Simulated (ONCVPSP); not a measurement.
ytterbium: ONCV pseudisation with PBE, scalar-relativistic reference atom.

Yb (Z = 70), optimised norm-conserving Vanderbilt (ONCV), made with ONCVPSP 4.0.1 (PBE, scalar-relativistic). Core [Kr] 4d10, reference 4f14 5s2 5p6 6s2. Waves: 5s+6s: rc 1.90 bohr, ncon 4, nbas 7, qcut 5.6 1/bohr, 3 projectors, debl 2.4 Ha; 5p: rc 2.40 bohr, ncon 4, nbas 7, qcut 6 1/bohr, 2 projectors, debl 2.5 Ha; d scattering state at 0.46 Ha: rc 1.95 bohr, ncon 4, nbas 8, qcut 5.6 1/bohr, 2 projectors, debl 3.3 Ha; 4f: rc 1.30 bohr, ncon 4, nbas 9, qcut 14.7 1/bohr, 3 projectors, debl 3.2 Ha. Local part: polynomial inside 0.90 bohr (lpopt 3, dvloc0 2 Ha). Core correction: none.

All-electron outer shells of the reference configuration (PBE, scalar-relativistic, ld1.x):

```
shell  level (eV)  outermost node (bohr)  outermost maximum (bohr)
   5s      -54.92                   0.58                      1.07
   5p      -27.42                   0.62                      1.24
   6s       -3.92                   1.47                      3.28
   4f       -3.01                      –                      0.49
```

(1) Is a potential produced?

Answers

(1) No. ONCVPSP 4.0.1 stopped with "sratom123: lschfb convergence ERROR n,l,iter= 4 3 2": the all-electron bound-state solver failed for one shell.

Time and hardware: the ONCVPSP run behind this lasted 0.03 s of wall time on one thread (processor not recorded).
